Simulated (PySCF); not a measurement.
CH5F2GaO, neutral, multiplicity 1.

```xyz
10

Ga     0.3993    -0.5489     0.2921
H      1.2561    -1.7383    -0.1975
F      1.1071     0.8340     1.1621
F     -1.3032    -0.7411     0.7246
C     -1.2834     1.0491    -1.6881
O      0.0416     0.8454    -1.1936
H     -2.0113     1.0690    -0.8654
H     -1.5130     0.2032    -2.3471
H     -1.3182     1.9781    -2.2740
H      0.3408     1.6114    -0.6736
```

Geometry optimised at PBE0-D3(BJ)/def2-SVP. The structure was generated by enumeration; whether it is a known compound was not checked.

Level of theory: KT2/pcSseg-1 (PySCF). Non-relativistic, no solvent.

Computed absolute GIAO shielding of each atom: isotropic value and principal components (ppm):
```csv
atom,σ(iso),σ11,σ22,σ33,span
Ga1,1580.9,1358.9,1591.2,1792.5,433.6
H2,26.3,20.0,20.4,38.5,18.5
F3,321.9,225.0,325.9,415.0,190.0
F4,334.1,261.8,330.5,409.9,148.2
C5,129.0,100.5,104.8,181.6,81.1
O6,288.8,214.9,298.3,353.3,138.3
H7,26.7,21.6,26.1,32.3,10.7
H8,27.7,24.3,24.8,33.9,9.7
H9,27.5,23.4,25.1,34.1,10.7
H10,29.2,19.6,28.2,39.8,20.1
```
